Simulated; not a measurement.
`CC[SiH](O)O` and `C=C[SiH](O)O` differ in one atom or group.

PBE0-D4/def2-TZVP geometries, multiplicity 1. Each molecule was computed in one conformer, which needn't be the lowest.

```csv
property,`CC[SiH](O)O`
LUMO energy (ωB97M-V/def2-TZVPP) / eV,2.17
HOMO energy (PBE/def2-TZVPP) / eV,-6.74
HOMO–LUMO gap (ωB97M-V/def2-TZVPP) / eV,12.55
size of the dipole moment (PBE/def2-TZVPP) / D,0.94
"ideal-gas entropy at 298 K and 1 bar (rigid rotor, harmonic PBE0-D4/def2-TZVP) / J/(mol·K)",353
size of the dipole moment (B3LYP/def2-TZVPP) / D,0.90
```

Problem. Give the same properties after the change, and the shifts. (An estimate is asked.)

Solution. Computed: 
```csv
property,`C=C[SiH](O)O`,shift
LUMO energy (ωB97M-V/def2-TZVPP) / eV,1.46,-0.71
HOMO energy (PBE/def2-TZVPP) / eV,-6.88,-0.14
HOMO–LUMO gap (ωB97M-V/def2-TZVPP) / eV,11.76,-0.79
size of the dipole moment (PBE/def2-TZVPP) / D,0.97,0.03
"ideal-gas entropy at 298 K and 1 bar (rigid rotor, harmonic PBE0-D4/def2-TZVP) / J/(mol·K)",341,-12
size of the dipole moment (B3LYP/def2-TZVPP) / D,0.95,0.05
```

With PBE0 the HOMO rises by 0.08 eV and the LUMO falls by 1.31 eV, so the gap narrows by about 1.39 eV. PBE moves the HOMO by -0.14 eV and ωB97M-V by 0.08 eV. The zero-point energy changes by -59.9 kJ/mol with -6 modes. Dipoles are sizes alone; their direction can turn.

B3LYP here is the variant with VWN-RPA as its local correlation; programs differ in this.

Positive LUMOs are unbound, so they and the gaps depend on the basis.

Wall-clock times of runs on species here (11 to 13 atoms): PBE0-D4/def2-TZVPP single point (2 runs), 2.5 to 3.6 s each; B97M-V/def2-TZVPP single point (2 runs), 7.5 to 11 s each; wB97M-V/def2-TZVPP single point (2 runs), 9.5 to 14 s each; PBE0-D4/def2-TZVP relaxation (2 runs), 29 to 37 s each; PBE0-D4/def2-TZVP vibrational analysis (2 runs), 2.1 to 3.3 min each. They ran on 4 threads of Arm Neoverse V2 (where recorded). Some hosts were shared, and the program was a development build.
